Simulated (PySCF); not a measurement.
Isomers of C4H14OSi3, one GFN2-xTB conformer each. Single-point energies are computed at PBE0/pcSseg-1 (PySCF, gas phase, no added dispersion term), electronic only.

```tsv
SMILES	GFN2-xTB relative energy (kcal/mol)
C[SiH2]C(=O)[C@@H]([SiH3])C[SiH3]	62.2
C=C[SiH2][C@@H]([SiH3])[SiH2]OC	53.6
CO[Si@@H]1C[C@@H](C[SiH3])[SiH2]1	48.1
O=C[SiH2]C[C@@H]([SiH3])C[SiH3]	81.5
C=C[SiH2]O[SiH2][SiH](C)C	17.4
[SiH3][SiH2]O[SiH2]CC1CC1	0.0
```

Conformers: `[CH3:1][SiH2:2][C:3](=[O:4])[C@@H:5]([SiH3:6])[CH2:7][SiH3:8]` with C1–Si2–C3–O4 -36°, Si2–C3–C5–Si6 81°, C3–C5–C7–Si8 -32°; `[CH2:1]=[CH:2][SiH2:3][C@@H:4]([SiH3:5])[SiH2:6][O:7][CH3:8]` with C1–C2–Si3–C4 -109°, C2–Si3–C4–Si5 66°, Si3–C4–Si6–O7 -57°, C4–Si6–O7–C8 180°; `[CH3:1][O:2][Si@@H:3]1[CH2:4][C@@H:5]([CH2:6][SiH3:7])[SiH2:8]1` with C1–O2–Si3–C4 54°, C4–C5–C6–Si7 -174°, O2–Si3–C4–C5 -104°, Si3–C4–C5–C6 -141°, C4–C5–Si8–Si3 12°, O2–Si3–Si8–C5 104°; `[O:1]=[CH:2][SiH2:3][CH2:4][C@@H:5]([SiH3:6])[CH2:7][SiH3:8]` with O1–C2–Si3–C4 124°, C2–Si3–C4–C5 -52°, Si3–C4–C5–Si6 -61°, C4–C5–C7–Si8 61°; `[CH2:1]=[CH:2][SiH2:3][O:4][SiH2:5][SiH:6]([CH3:7])[CH3:8]` with C1–C2–Si3–O4 -150°, C2–Si3–O4–Si5 43°, Si3–O4–Si5–Si6 -44°, O4–Si5–Si6–C7 67°; `[SiH3:1][SiH2:2][O:3][SiH2:4][CH2:5][CH:6]1[CH2:7][CH2:8]1` with Si1–Si2–O3–Si4 172°, Si2–O3–Si4–C5 175°, O3–Si4–C5–C6 -179°, Si4–C5–C6–C7 -152°.

What does PBE0/pcSseg-1 give for the same structures?

```json
{"SMILES": "C=C[SiH2]O[SiH2][SiH](C)C", "PBE0/pcSseg-1 E (Eh)": "-1103.90938", "PBE0/pcSseg-1 (kcal/mol)": "0.0", "GFN2-xTB (kcal/mol)": "17.4", "point group": "C1"}
{"SMILES": "[SiH3][SiH2]O[SiH2]CC1CC1", "PBE0/pcSseg-1 E (Eh)": "-1103.88283", "PBE0/pcSseg-1 (kcal/mol)": "16.7", "GFN2-xTB (kcal/mol)": "0.0", "point group": "C1"}
{"SMILES": "C=C[SiH2][C@@H]([SiH3])[SiH2]OC", "PBE0/pcSseg-1 E (Eh)": "-1103.85189", "PBE0/pcSseg-1 (kcal/mol)": "36.1", "GFN2-xTB (kcal/mol)": "53.6", "point group": "C1"}
{"SMILES": "CO[Si@@H]1C[C@@H](C[SiH3])[SiH2]1", "PBE0/pcSseg-1 E (Eh)": "-1103.84316", "PBE0/pcSseg-1 (kcal/mol)": "41.6", "GFN2-xTB (kcal/mol)": "48.1", "point group": "C1"}
{"SMILES": "C[SiH2]C(=O)[C@@H]([SiH3])C[SiH3]", "PBE0/pcSseg-1 E (Eh)": "-1103.82463", "PBE0/pcSseg-1 (kcal/mol)": "53.2", "GFN2-xTB (kcal/mol)": "62.2", "point group": "C1"}
{"SMILES": "O=C[SiH2]C[C@@H]([SiH3])C[SiH3]", "PBE0/pcSseg-1 E (Eh)": "-1103.79976", "PBE0/pcSseg-1 (kcal/mol)": "68.8", "GFN2-xTB (kcal/mol)": "81.5", "point group": "C1"}
```

GFN2-xTB puts [SiH3][SiH2]O[SiH2]CC1CC1 lowest instead; measured from each level's own lowest isomer, the values differ by up to 17.5 kcal/mol (C=C[SiH2][C@@H]([SiH3])[SiH2]OC: 53.6 against 36.1). As drawn, the lowest has an Si–O bond, an Si–Si bond and a C=C bond outside aromatic rings, which the highest lacks; the highest has a C=O bond, which the lowest lacks.

Which frontier levels, dipoles and rotational constants go with these structures?

| SMILES | HOMO (eV, PBE0/pcSseg-1) | LUMO (eV) | dipole (D) | A, B, C (MHz) |
| --- | --- | --- | --- | --- |
| C=C[SiH2]O[SiH2][SiH](C)C | -7.61 | -0.62 | 1.42 | 1667, 662.6, 507.1 |
| [SiH3][SiH2]O[SiH2]CC1CC1 | -7.51 | -0.37 | 0.39 | 2498, 420.2, 375.2 |
| C=C[SiH2][C@@H]([SiH3])[SiH2]OC | -7.80 | -0.30 | 0.82 | 1802, 635.4, 552.0 |
| CO[Si@@H]1C[C@@H](C[SiH3])[SiH2]1 | -7.22 | -0.52 | 0.94 | 2523, 536.6, 528.5 |
| C[SiH2]C(=O)[C@@H]([SiH3])C[SiH3] | -7.06 | -1.61 | 3.68 | 1495, 809.7, 587.8 |
| O=C[SiH2]C[C@@H]([SiH3])C[SiH3] | -6.90 | -1.45 | 2.74 | 1020, 935.0, 652.5 |

Timing: 6 timed runs behind this (PBE0/pcSseg-1 NMR shielding; inputs of 22 atoms) took 77 s to 1.9 min of wall time each (median 90 s), on one thread of various Arm Neoverse and Intel Xeon processors. The hosts were shared, so the times are rough.
